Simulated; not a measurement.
Calculated with an electronic-structure code (gas phase, PBE0-D4/def2-TZVP geometries, no zero-point term in ΔE). CBS: MP2 limit from def2 TZ/QZ plus the TZ coupled-cluster correction, frozen cores. This one scheme is used for every species. DFT in def2-TZVPP. B3LYP here is the variant with VWN-RPA as its local correlation; programs differ in this. HSE06 is defined as in plane-wave codes. For Ga outer-core shells are correlated without core-valence functions, which leaves a few kJ/mol of doubt a bond. Scalar relativity is left out up to krypton. Each species was taken in one conformer, which may not be the lowest.

Consider the formal exchange of groups at the Si–C bond: `[SiH3][CH]([SiH3])[GaH2]` + `[CH3][AlH][SH]` → `[CH3][Al]([SiH3])[SH]` + `[SiH3][CH2][GaH2]`.

```json
{"level": "revPBE-D4", "ΔE (kJ/mol)": "-1.4", "difference from CCSD(T)/CBS": "-11.1"}
{"level": "B97M-V", "ΔE (kJ/mol)": "11.0", "difference from CCSD(T)/CBS": "1.3"}
{"level": "B3LYP-D4", "ΔE (kJ/mol)": "4.7", "difference from CCSD(T)/CBS": "-5.0"}
{"level": "r2SCAN0-D4", "ΔE (kJ/mol)": "5.2", "difference from CCSD(T)/CBS": "-4.5"}
{"level": "HSE06-D4", "ΔE (kJ/mol)": "-1.6", "difference from CCSD(T)/CBS": "-11.3"}
{"level": "ωB97M-V", "ΔE (kJ/mol)": "12.7", "difference from CCSD(T)/CBS": "3.0"}
{"level": "PBE", "ΔE (kJ/mol)": "-11.0", "difference from CCSD(T)/CBS": "-20.7"}
{"level": "B3LYP", "ΔE (kJ/mol)": "-4.0", "difference from CCSD(T)/CBS": "-13.7"}
{"level": "r2SCAN0", "ΔE (kJ/mol)": "3.9", "difference from CCSD(T)/CBS": "-5.8"}
{"level": "BHLYP", "ΔE (kJ/mol)": "2.7", "difference from CCSD(T)/CBS": "-7.0"}
{"level": "LC-ωPBE", "ΔE (kJ/mol)": "2.5", "difference from CCSD(T)/CBS": "-7.2"}
{"level": "CCSD/def2-TZVPP", "ΔE (kJ/mol)": "6.9", "difference from CCSD(T)/CBS": "-2.8"}
{"level": "HF/def2-QZVPP", "ΔE (kJ/mol)": "7.5", "difference from CCSD(T)/CBS": "-2.2"}
{"level": "MP2/def2-QZVPP", "ΔE (kJ/mol)": "18.2", "difference from CCSD(T)/CBS": "8.5"}
{"level": "SCS-MP2/def2-QZVPP", "ΔE (kJ/mol)": "16.1", "difference from CCSD(T)/CBS": "6.4"}
{"level": "CCSD/CBS(def2)", "ΔE (kJ/mol)": "9.1", "difference from CCSD(T)/CBS": "-0.6"}
{"level": "CCSD(T)/CBS", "ΔE (kJ/mol)": "9.7", "difference from CCSD(T)/CBS": "0"}
```

Largest T1 diagnostic among the species: 0.013.

At CCSD(T), def2-SVP lies −3.7 kJ/mol from the extrapolated value and def2-TZVPP −2.2 kJ/mol. The D4 term adds +8.8 kJ/mol with B3LYP and +4.4 kJ/mol with PBE0; it sums over pairs of atoms, weighted by their polarisabilities, and B3LYP, whose exchange is more repulsive, gets the larger term.

CCSD(T)/CBS has its own doubt, a few kJ/mol and more with outer-core shells, so smaller differences from it don't rank the levels.

Wall-clock times of runs on species here (8 to 13 atoms): revPBE-D4/def2-TZVPP single point (4 runs), 2.6 to 3.3 s each; PBE0-D4/def2-TZVPP single point (4 runs), 3.1 to 5.5 s each; B3LYP-D4/def2-TZVPP single point (4 runs), 5.5 to 9 s each; wB97M-V/def2-TZVPP single point (4 runs), 14 to 19 s each; MP2/def2-QZVPP single point (3 runs), 22 to 39 s each; PBE0-D4/def2-TZVP vibrational analysis (4 runs), 2.4 to 3.9 min each. They ran on 2 to 4 threads of Arm Neoverse V1 or Arm Neoverse V2 (where recorded). Some hosts were shared, so the times are rough. The program was a development build.
